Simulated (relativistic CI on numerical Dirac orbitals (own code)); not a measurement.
# Md⁵⁺: computed level list

Method of calculation: Dirac-Coulomb-Breit CI, KLI orbitals optimised for each configuration, a model potential for QED, valence Slater integrals scaled by 0.85, P86 correlation energy added to each configuration (own radial code, finite nucleus).

Configurations in the expansion (outside the closed core [Xe] 4f14 5d10): 5f10 6s2 6p6, 5f12 6s2 6p4, 5f11 6s2 6p5, 5f9 6s2 6p6 6d, 5f9 6s2 6p6 7s, 5f9 6s2 6p6 7p, 5f10 6s2 6p5 7s, 5f9 6s2 6p6 8s, 5f10 6s 6p6 6d, 5f9 6s2 6p6 8p, 5f12 6p6, 5f12 6s 6p5, 5f9 6s2 6p6 9s, 5f11 6s 6p6, 5f9 6s 6p6 7s2. Levels of other configurations are missing.

| No. | Configuration | Term | J | E (cm⁻¹) | % | Lifetime (s) |
| --- | --- | --- | --- | --- | --- | --- |
| 41 | 5f10 6s2 6p6 | 5G | 2 | 50457.2 | 27 | 5.08e-03 |
| 42 | 5f10 6s2 6p6 | 3L | 7 | 51085.9 | 37 | 1.05e-02 |
| 43 | 5f10 6s2 6p6 | 5D | 1 | 51691.2 | 62 | 1.05e-02 |
| 44 | 5f10 6s2 6p6 | 3F | 3 | 52120.3 | 34 | 1.24e-02 |
| 45 | 5f10 6s2 6p6 | 3M | 9 | 52914.3 | 83 | 9.78e-03 |
| 46 | 5f10 6s2 6p6 | 3H | 6 | 53389.8 | 45 | 7.44e-03 |
| 47 | 5f10 6s2 6p6 | 3G | 4 | 54349.9 | 36 | 9.38e-03 |
| 48 | 5f10 6s2 6p6 | 3P | 0 | 54356.9 | 51 | 1.17e-02 |
| 49 | 5f10 6s2 6p6 | 3H | 5 | 54573.3 | 54 | 9.62e-03 |
| 50 | 5f10 6s2 6p6 | 5D | 3 | 56933.4 | 43 | 9.26e-03 |
| 51 | 5f10 6s2 6p6 | 3F | 2 | 57640.6 | 38 | 8.28e-03 |
| 52 | 5f10 6s2 6p6 | 3H | 5 | 58330.0 | 39 | 7.99e-03 |
| 53 | 5f10 6s2 6p6 | 3K | 7 | 58654.0 | 54 | 1.01e-02 |
| 54 | 5f10 6s2 6p6 | 3H | 5 | 59277.3 | 39 | 2.88e-03 |
| 55 | 5f10 6s2 6p6 | 3F | 4 | 59727.6 | 48 | 5.68e-03 |
| 56 | 5f10 6s2 6p6 | 3K | 8 | 60237.5 | 47 | 1.27e-02 |
| 57 | 5f10 6s2 6p6 | 3G | 3 | 62100.6 | 53 | 6.06e-03 |
| 58 | 5f10 6s2 6p6 | 3I | 6 | 62931.4 | 48 | 6.67e-03 |
| 59 | 5f10 6s2 6p6 | 3P | 2 | 63777.3 | 36 | 3.26e-03 |
| 60 | 5f10 6s2 6p6 | 3D | 1 | 64572.9 | 48 | 3.64e-03 |
| 61 | 5f10 6s2 6p6 | 3M | 8 | 66036.3 | 41 | 7.78e-03 |
| 62 | 5f10 6s2 6p6 | 3H | 4 | 66137.3 | 35 | 4.87e-03 |
| 63 | 5f10 6s2 6p6 | 3H | 5 | 66275.2 | 51 | 3.63e-03 |
| 64 | 5f10 6s2 6p6 | 1D | 2 | 67318.0 | 37 | 4.56e-03 |
| 65 | 5f10 6s2 6p6 | 1N | 10 | 67393.2 | 91 | 1.26e-02 |
| 66 | 5f10 6s2 6p6 | 1I | 6 | 67686.7 | 45 | 1.81e-02 |
| 67 | 5f10 6s2 6p6 | 3F | 3 | 68296.9 | 53 | 3.66e-03 |
| 68 | 5f10 6s2 6p6 | 3K | 6 | 69444.0 | 56 | 4.51e-03 |
| 69 | 5f10 6s2 6p6 | 3G | 4 | 69997.5 | 54 | 6.78e-03 |
| 70 | 5f10 6s2 6p6 | 3H | 4 | 70603.2 | 46 | 5.40e-03 |
| 71 | 5f10 6s2 6p6 | 3D | 2 | 71253.8 | 25 | 4.04e-03 |
| 72 | 5f10 6s2 6p6 | 3F | 3 | 71931.5 | 47 | 4.15e-03 |
| 73 | 5f10 6s2 6p6 | 3I | 7 | 74421.4 | 48 | 5.53e-03 |
| 74 | 5f10 6s2 6p6 | 3G | 5 | 74506.2 | 56 | 5.15e-03 |
| 75 | 5f10 6s2 6p6 | 3F | 3 | 75889.4 | 41 | 3.44e-03 |
| 76 | 5f10 6s2 6p6 | 3I | 6 | 76167.0 | 41 | 5.06e-03 |
| 77 | 5f10 6s2 6p6 | 1L | 8 | 76617.3 | 57 | 5.13e-03 |
| 78 | 5f10 6s2 6p6 | 3K | 7 | 76629.7 | 48 | 6.00e-03 |
| 79 | 5f10 6s2 6p6 | 3D | 1 | 76866.5 | 60 | 9.26e-03 |
| 80 | 5f10 6s2 6p6 | 3I | 5 | 77592.1 | 44 | 7.51e-03 |
| 81 | 5f10 6s2 6p6 | 1S | 0 | 78123.1 | 48 | 2.17e-03 |
| 82 | 5f10 6s2 6p6 | 1F | 3 | 78301.9 | 66 | 7.37e-03 |
| 83 | 5f10 6s2 6p6 | 3H | 4 | 80751.3 | 33 | 3.14e-03 |
| 84 | 5f10 6s2 6p6 | 1D | 2 | 80757.4 | 41 | 6.73e-03 |
| 85 | 5f10 6s2 6p6 | 3H | 5 | 81475.4 | 46 | 6.96e-03 |

Energies count from the lowest computed level; lifetimes are radiative, by E1, M1, E2 decay to levels of this space only.

The mean weight of the leading LS term, summed over parents, in these 45 levels is 47 %, and that of the leading jj configuration (from the same eigenvectors) 64 %, so jj coupling describes them better and the LS labels are nominal.

At this charge configurations can still be misplaced by up to about 7 % of their energy. Levels and lines within the n = 5 or 6 shells can be off by up to 10 % or somewhat more, and those that change n by about 2 %, since core polarisation is missing.

LS names give the leading component of a level, which can be under half, so a name can repeat, a term be missing and a line seem to break the LS rules.

Cost: the run behind this took 15 s (wall time) on one thread (processor not recorded).
